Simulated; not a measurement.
Md XXXVII, configuration [Kr] 4d10 4f14 5s2 5p3 (the NIST ground configuration).

Method: Dirac Kohn-Sham, PBE, spin-unpolarised, spherical densities, point nucleus; open shells are shared between the two j in proportion to 2j + 1; computed with a radial shooting solver on a logarithmic mesh with Libxc functionals.

Energy parts (Ry):
| part | energy |
|---|---|
| total | -70473.7095 |
| kinetic | 92492.1287 |
| electron-nucleus | -181791.3459 |
| Hartree | 19873.8431 |
| exchange-correlation | -1048.3354 |

Orbitals (lengths in bohr, moments of r in powers of bohr):
| orbital | occ. | eigenvalue (Ry) | <r> | <1/r> | small-component weight |
|---|---|---|---|---|---|
| 1s1/2 | 2 | -10836.94 | 0.01177 | 148.2 | 1.60e-01 |
| 2s1/2 | 2 | -2169.821 | 0.04851 | 38.29 | 3.85e-02 |
| 2p1/2 | 2 | -2099.941 | 0.03874 | 38.07 | 3.86e-02 |
| 2p3/2 | 4 | -1646.188 | 0.05029 | 25.42 | 3.12e-02 |
| 3s1/2 | 2 | -626.2152 | 0.1269 | 13.74 | 1.34e-02 |
| 3p1/2 | 2 | -594.8406 | 0.1186 | 13.59 | 1.33e-02 |
| 3p3/2 | 4 | -487.3380 | 0.1391 | 10.23 | 1.12e-02 |
| 3d3/2 | 4 | -440.3328 | 0.1192 | 10.13 | 1.11e-02 |
| 3d5/2 | 6 | -419.8431 | 0.1251 | 9.532 | 1.05e-02 |
| 4s1/2 | 2 | -227.4160 | 0.2718 | 5.933 | 5.12e-03 |
| 4p1/2 | 2 | -212.9387 | 0.2685 | 5.810 | 5.02e-03 |
| 4p3/2 | 4 | -182.9574 | 0.3060 | 4.665 | 4.20e-03 |
| 4d3/2 | 4 | -160.7864 | 0.2980 | 4.504 | 3.99e-03 |
| 4d5/2 | 6 | -155.4179 | 0.3083 | 4.294 | 3.80e-03 |
| 4f5/2 | 6 | -126.3772 | 0.2873 | 4.080 | 3.48e-03 |
| 4f7/2 | 8 | -124.8326 | 0.2921 | 4.002 | 3.40e-03 |
| 5s1/2 | 2 | -109.2351 | 0.5171 | 2.923 | 2.12e-03 |
| 5p1/2 | 1 | -102.8340 | 0.5248 | 2.836 | 2.04e-03 |
| 5p3/2 | 2 | -92.93122 | 0.5796 | 2.429 | 1.79e-03 |
| 5d3/2 | 0 | -83.19971 | 0.5953 | 2.305 | 1.66e-03 |
| 5d5/2 | 0 | -81.40965 | 0.6094 | 2.233 | 1.61e-03 |
| 6s1/2 | 0 | -64.86883 | 0.8508 | 1.745 | 1.14e-03 |

The highest occupied level is 5p3/2 at -1264.4 eV. Summed over all electrons, <r^2> = 5.190 bohr^2, which gives a Langevin (diamagnetic) susceptibility term of -4.11 x 10^-6 cm^3/mol.

The calculation behind this took 0.16 s of wall time on one thread (processor not recorded).
